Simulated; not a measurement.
Start from `[SH][GeH2][CH](Cl)Cl` and change one atom or group to get `ClCC(Cl)Cl`.

PBE0-D4/def2-TZVP geometries, multiplicity 1. Each molecule was computed in one conformer, which needn't be the lowest.

Scalar relativity is left out up to krypton.

```json
{"property": "size of the dipole moment (PBE/def2-TZVPP) / D", "`[SH][GeH2][CH](Cl)Cl`": "1.81"}
{"property": "HOMO–LUMO gap (PBE0/def2-TZVPP) / eV", "`[SH][GeH2][CH](Cl)Cl`": "7.07"}
{"property": "HOMO–LUMO gap (B3LYP/def2-TZVPP) / eV", "`[SH][GeH2][CH](Cl)Cl`": "6.57"}
{"property": "HOMO energy (PBE/def2-TZVPP) / eV", "`[SH][GeH2][CH](Cl)Cl`": "-6.30"}
{"property": "LUMO energy (PBE/def2-TZVPP) / eV", "`[SH][GeH2][CH](Cl)Cl`": "-1.48"}
{"property": "HOMO energy (PBE0/def2-TZVPP) / eV", "`[SH][GeH2][CH](Cl)Cl`": "-7.54"}
```

Give the same properties after the change, and the shifts. (Best estimate.)

Computed: 
| property | `ClCC(Cl)Cl` | shift |
| --- | --- | --- |
| size of the dipole moment (PBE/def2-TZVPP) / D | 1.19 | -0.62 |
| HOMO–LUMO gap (PBE0/def2-TZVPP) / eV | 8.56 | 1.49 |
| HOMO–LUMO gap (B3LYP/def2-TZVPP) / eV | 8.02 | 1.45 |
| HOMO energy (PBE/def2-TZVPP) / eV | -7.32 | -1.02 |
| LUMO energy (PBE/def2-TZVPP) / eV | -1.31 | 0.17 |
| HOMO energy (PBE0/def2-TZVPP) / eV | -8.75 | -1.21 |

With PBE0 the HOMO falls by 1.21 eV and the LUMO rises by 0.30 eV, so the gap widens by about 1.51 eV. PBE moves the HOMO by -1.02 eV and ωB97M-V by -1.28 eV. Dipoles are sizes alone; their direction can turn.

B3LYP here is the variant with VWN-RPA as its local correlation; programs differ in this.

Positive LUMOs are unbound, so they and the gaps depend on the basis.

Wall times of runs on species here (8 to 9 atoms): PBE0-D4/def2-TZVPP single point (2 runs), 4.2 to 6 s each; B97M-V/def2-TZVPP single point, 11 s; wB97M-V/def2-TZVPP single point (2 runs), 15 to 21 s each; PBE0-D4/def2-TZVP relaxation (2 runs), 24 to 60 s each; PBE0-D4/def2-TZVP vibrational analysis, 2.1 min. They ran on 4 threads of Arm Neoverse V1. The hosts were shared, so the times are rough. The program was a development build.
